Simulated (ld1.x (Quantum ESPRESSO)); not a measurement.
**arsenic (As): TM pseudisation with PBE, scalar-relativistic reference atom.**

```
Element                 : arsenic (As)
Generator               : ld1.x (Quantum ESPRESSO) 7.5
Type                    : norm-conserving Troullier–Martins (Kleinman–Bylander form)
Functional              : PBE
Relativity              : scalar-relativistic
Frozen core             : [Ne]
Valence charge          : 23
Reference configuration : 3s2 3p6 3d10 4s2 4p3
Partial waves           : 3p (bound): rc 0.85 bohr; 3d (bound): rc 0.80 bohr; 3s (bound): rc 0.55 bohr
Local potential         : the s channel
Core correction         : Bessel-smoothed model core inside 0.40 bohr
```

Occupied shells without a wave of their own: 4p, 4s. They enter only through the test configuration that unscreens the potential, and ld1.x also counts them in the model core charge.

All-electron outer shells of the reference configuration (PBE, scalar-relativistic, ld1.x):

| shell | level (eV) | outermost node (bohr) | outermost maximum (bohr) |
| --- | --- | --- | --- |
| 2s | -1486.76 | 0.06 | 0.17 |
| 2p | -1303.65 | – | 0.14 |
| 3s | -190.31 | 0.25 | 0.52 |
| 3p | -133.68 | 0.22 | 0.52 |
| 3d | -40.65 | – | 0.47 |
| 4s | -14.49 | 0.73 | 1.61 |
| 4p | -5.19 | 0.78 | 2.00 |

(1) Estimate the cutoffs (Ry, on a coarse ladder) from which the occupation-weighted sum of valence levels, in a spherical-Bessel basis at the reference potential, stays within 10 and 1 mRy of its value at 400 Ry.

(2) Does the potential have ghost states?

(3) Tests: 3s2 3p6 3d10 4s2 4p2; 3s2 3p6 3d10 4s2 4p1; 3s2 3p6 3d10 4s2 4p0; 3s2 3p6 3d10 4s2 4p3.3; 3s2 3p6 3d9 4s2 4p3; 3s1 3p6 3d10 4s2 4p3; 3s2 3p6 3d10 4s1 4p4. Which has the largest error in its energy relative to the reference configuration, and how large is it?

## Answers

(1) over 300 Ry and over 300 Ry.

(2) No extra level below or beside the all-electron valence levels (p, d, s, f tested).

(3) 3s2 3p6 3d10 4s2 4p0, with -1639 meV (all-electron minus pseudo) on +54.77 eV.

ld1.x takes every shell without a wave as core, so the model core holds the 4p, 4s electrons as well and exchange and correlation see them twice. This cancels in the reference configuration, but the file is broken for other ones, and its errors say nothing about a proper core correction.

The run behind this took 2.2 s on one thread (processor not recorded).
